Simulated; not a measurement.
The numbers below are computed, except where a source is named.
Problem. All-electron atom: Md I in [Rn] 5f13 7s2. Code: a radial shooting solver on a logarithmic mesh with Libxc functionals. Model: scalar-relativistic Kohn-Sham, LDA (Slater exchange, Perdew-Wang correlation), spin-polarised, spherical densities, point nucleus; open shells are filled with parallel spins first (spin-orbit coupling, left out, can overturn this in heavy ions). Some entries of the table are withheld. Estimate them.

orbital,occ.,eigenvalue (eV),<r> (bohr)
1s down,1,-146585.9,0.01177
1s up,1,-146585.9,0.01177
2s up,1,-28440.70,0.04941
2s down,1,-28440.69,0.04941
2p up,3,-22689.82,0.04752
2p down,3,-22689.82,0.04752
3s up,1,-7384.686,0.1279
3s down,1,-7384.542,0.1279
3p up,3,-5824.222,0.1347
3p down,3,-5824.070,0.1347
3d up,5,-4675.803,0.1231
3d down,5,-4675.678,0.1231
4s up,1,-1976.807,0.2745
4s down,1,-1976.701,0.2745
4p up,3,-1469.995,0.3005
4p down,3,-1469.896,0.3005
4d up,5,-1032.725,0.3104
4d down,5,-1032.616,0.3104
4f up,7,-592.9976,0.2996
4f down,7,-592.8471,0.2996
5s up,1,-455.7917,0.5548
5s down,1,-455.3611,0.5547
5p up,3,-292.3972,0.6319
5p down,3,-291.8711,0.6317
5d up,5,-141.7947,0.7294
5d down,5,-141.2087,0.7292
6s up,1,-62.5552,1.225
6s down,1,-62.0692,1.227
6p up,3,-25.6645,1.586
6p down,3,-25.3336,1.591
5f up,7,-5.8135,1.089
5f down,6,-5.2767,1.095
7s up,1,-4.3201,3.744
7s down,1,-4.2808,3.760
7p up,0,(1),6.169
7p down,0,(2),6.193
6d up,0,-0.5662,(3)
6d down,0,-0.5117,(4)

Solution. 
(1) 7p up eigenvalue (eV): -0.8664
(2) 7p down eigenvalue (eV): -0.8578
(3) 6d up <r> (bohr): 4.104
(4) 6d down <r> (bohr): 4.207

Time and hardware: the calculation behind this needed 0.42 s (wall time) on one thread (processor not recorded).
